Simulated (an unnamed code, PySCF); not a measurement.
C3H6FNSi, SMILES [SiH3]C=C=C(N)F. Atoms are numbered in the order given.

```xyz
12

N      2.4257     0.2937     0.3995
C      1.3620    -0.5613     0.1831
F      1.5500    -1.7425     0.7825
C      0.2521    -0.3166    -0.4861
C     -0.8969     0.0256    -1.0222
Si    -2.2285     0.9378    -0.0572
H      3.3270    -0.1118     0.1567
H      2.3026     1.2074    -0.0201
H     -1.1006    -0.2394    -2.0729
H     -1.7327     1.2198     1.3211
H     -2.5725     2.2256    -0.7389
H     -3.4772     0.1170     0.0117
```
Charge 0, spin multiplicity 1.

Geometry optimised at PBE0-D3(BJ)/def2-SVP. The structure was generated by enumeration; whether it is a known compound was not checked. The values are those of a single conformer.

Two levels are set side by side: PBE-D3(BJ)/def2-SVP (unnamed code) and PBE0-D3(BJ)/def2-SVP (unnamed code). Each level has its own optimised geometry; the coordinates shown are those of the second. Frequencies come from the Hessian of PySCF at each geometry. Differences are taken from unrounded values.

```csv
quantity,PBE0-D3(BJ),PBE-D3(BJ),PBE-D3(BJ) minus PBE0-D3(BJ)
mean bond length (Å),1.350,1.361,0.011
bond N1–C2 (Å),1.382,1.391,0.009
bond C2–F3 (Å),1.338,1.356,0.018
bond C2–C4 (Å),1.319,1.330,0.011
bond C4–C5 (Å),1.313,1.323,0.010
bond C5–Si6 (Å),1.880,1.890,0.010
bond N1–H7 (Å),1.018,1.028,0.010
bond N1–H8 (Å),1.013,1.022,0.009
bond C5–H9 (Å),1.103,1.112,0.009
bond Si6–H10 (Å),1.492,1.502,0.010
bond Si6–H11 (Å),1.497,1.508,0.011
bond Si6–H12 (Å),1.496,1.507,0.011
highest harmonic wavenumber (cm⁻¹),3693,3561,-131
mean harmonic wavenumber (cm⁻¹),1193,1148,-45
zero-point energy (kcal/mol),51.18,49.25,-1.93
```

Exact exchange shortens and stiffens bonds; PBE has none. Differences between two approximate levels are no errors against the true value.
